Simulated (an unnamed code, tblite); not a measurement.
Cost and result up the ladder for Mn tetrabenzoporphyrin (C36H20MnN4) (61 atoms). The state is a quartet with charge 0. Geometry: PBE-D4/def2-SVP.

Cartesian coordinates in Å:
```
C -6.088 -1.910 -2.041
C -5.994 -2.830 -0.965
C -4.861 -2.873 -0.149
C -3.810 -1.975 -0.423
C -3.904 -1.054 -1.499
C -5.050 -1.017 -2.318
C -2.672 -0.297 -1.493
C -2.368 0.716 -2.398
C -1.198 1.453 -2.412
N -0.132 1.306 -1.527
C 0.823 2.246 -1.909
C 2.048 2.447 -1.299
C 2.526 1.740 -0.199
N 1.852 0.724 0.460
C 2.674 0.294 1.490
C 2.369 -0.717 2.397
C 1.198 -1.453 2.412
N 0.133 -1.307 1.526
C -0.822 -2.246 1.909
C -2.047 -2.449 1.298
C -2.524 -1.743 0.197
N -1.850 -0.727 -0.462
C -0.362 -3.006 3.061
C -0.937 -4.044 3.813
C -0.206 -4.566 4.888
C 1.076 -4.063 5.208
C 1.652 -3.028 4.459
C 0.919 -2.503 3.380
C 3.906 1.050 1.495
C 5.053 1.013 2.314
C 6.091 1.906 2.036
C 5.997 2.826 0.961
C 4.863 2.869 0.146
C 3.812 1.971 0.420
C 0.360 3.009 -3.059
C 0.934 4.049 -3.809
C 0.201 4.574 -4.881
C -1.081 4.070 -5.201
C -1.655 3.033 -4.454
C -0.921 2.506 -3.378
H -6.994 -1.902 -2.664
H -6.830 -3.520 -0.773
H -4.797 -3.590 0.683
H -5.132 -0.307 -3.155
H -3.120 0.947 -3.164
H 2.697 3.229 -1.716
H 3.121 -0.948 3.163
H -2.696 -3.229 1.715
H -1.935 -4.442 3.572
H -0.634 -5.380 5.494
H 1.628 -4.492 6.058
H 2.650 -2.643 4.716
H 5.136 0.303 3.151
H 6.997 1.897 2.660
H 6.832 3.517 0.768
H 4.800 3.587 -0.686
H 1.931 4.447 -3.567
H 0.627 5.389 -5.486
H -1.634 4.501 -6.049
H -2.654 2.647 -4.710
Mn 0.001 -0.001 -0.001
```

The unnamed code on 4 threads of AMD EPYC 7R13 on a shared host and a share (37 GiB) of an NVIDIA H100 80GB HBM3; xTB runs through tblite. Times are rough, summed over both states, and most runs start from the orbitals of an earlier one. B3LYP-D4/def2-TZVP serves as the yardstick here, not as an exact answer. The other state is a sextet at its own geometry.

The xTB rows come from tblite. B3LYP takes the VWN-RPA correlation. Single mean-field runs in def2-TZVP are fitted with def2-universal-jkfit.

Run but left out: HF/STO-3G, HF/def2-SVP, MP2/def2-SVP (quartet: ⟨S²⟩ 7.55 to 9.99, where a pure state has 3.75).

xTB has no spin-polarisation term.

```json
{"level": "GFN2-xTB", "functions": "189", "wall time": "–", "sextet − quartet (eV)": "1.85", "difference from B3LYP-D4/def2-TZVP (eV)": "2.07", "remarks": "–"}
{"level": "GFN1-xTB", "functions": "209", "wall time": "–", "sextet − quartet (eV)": "1.92", "difference from B3LYP-D4/def2-TZVP (eV)": "2.14", "remarks": "–"}
{"level": "PBE-D4/def2-TZVP (with forces)", "functions": "1405", "wall time": "59 s", "sextet − quartet (eV)": "0.39", "difference from B3LYP-D4/def2-TZVP (eV)": "0.61", "remarks": "spin-contaminated (⟨S²⟩ 3.94) (quartet)"}
{"level": "r2SCAN-D4/def2-TZVP", "functions": "1405", "wall time": "73 s", "sextet − quartet (eV)": "-0.11", "difference from B3LYP-D4/def2-TZVP (eV)": "0.11", "remarks": "spin-contaminated (⟨S²⟩ 4.02) (quartet)"}
{"level": "B3LYP-D4/def2-TZVP", "functions": "1405", "wall time": "1.7 min", "sextet − quartet (eV)": "-0.22", "difference from B3LYP-D4/def2-TZVP (eV)": "0.00", "remarks": "–"}
{"level": "PBE0-D4/def2-TZVP", "functions": "1405", "wall time": "2.2 min", "sextet − quartet (eV)": "-0.51", "difference from B3LYP-D4/def2-TZVP (eV)": "-0.28", "remarks": "spin-contaminated (⟨S²⟩ 3.91) (quartet)"}
{"level": "BHLYP-D4/def2-TZVP (with forces)", "functions": "1405", "wall time": "2.2 min", "sextet − quartet (eV)": "-0.83", "difference from B3LYP-D4/def2-TZVP (eV)": "-0.61", "remarks": "–"}
```
